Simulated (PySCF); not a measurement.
A survey of 17O NMR shifts

[PySCF: σ from GIAO-PBE0/pcSseg-1; structure optimised with GFN2-xTB; one conformer; rapidly exchanging positions averaged; non-relativistic; no solvent]

Shieldings were converted by a linear fit to measured shifts: 17O (scatter 10.7 ppm rms, 12.2 ppm with the 3 outliers that the fit left out vs liquid water, solution or neat liquid). A few per cent of atoms miss by over 2 rms, more outside the fitted compound classes.

Q: Give the 17O shifts of `CC(C)O[SiH2]O[SiH](O)O`, `NC(=O)C=C1CCC1`, `OC[C@@H]1[C@@H](F)O[C@@H]1CF`, `CCC[C@H](C)OC`.

A: 
| compound | environment | δ (ppm) |
| --- | --- | --- |
| [CH3:1][CH:2]([CH3:3])[O:4][SiH2:5][O:6][SiH:7]([OH:8])[OH:9] | O6: oxygen bonded to 2 Si | 46.6 |
| [CH3:1][CH:2]([CH3:3])[O:4][SiH2:5][O:6][SiH:7]([OH:8])[OH:9] | O4: oxygen bonded to C, Si | 30.1 |
| [CH3:1][CH:2]([CH3:3])[O:4][SiH2:5][O:6][SiH:7]([OH:8])[OH:9] | O8/9: oxygen bonded to Si, H (×2) | 10.0 |
| NC(=O)C=C1CCC1 | amide-type carbonyl oxygen | 324.9 |
| [OH:1][CH2:2][C@@H:3]1[C@@H:4]([F:5])[O:6][C@@H:7]1[CH2:8][F:9] | O6: ether oxygen | 51.8 |
| [OH:1][CH2:2][C@@H:3]1[C@@H:4]([F:5])[O:6][C@@H:7]1[CH2:8][F:9] | O1: alcohol oxygen | -13.4 |
| CCC[C@H](C)OC | ether oxygen | 2.0 |

In solution the two oxygens of a carboxylic acid give one averaged line by proton exchange, and hydrogen bonding shields acid and N–H amide carbonyl oxygens by tens of ppm; neither is in these numbers.

Run times: 4 timed runs behind this (PBE0/pcSseg-1 NMR shielding; inputs of 17 to 21 atoms) took 41 s to 1.9 min of wall time each, on one thread of Arm Neoverse N1. The hosts were shared, so the times are rough.
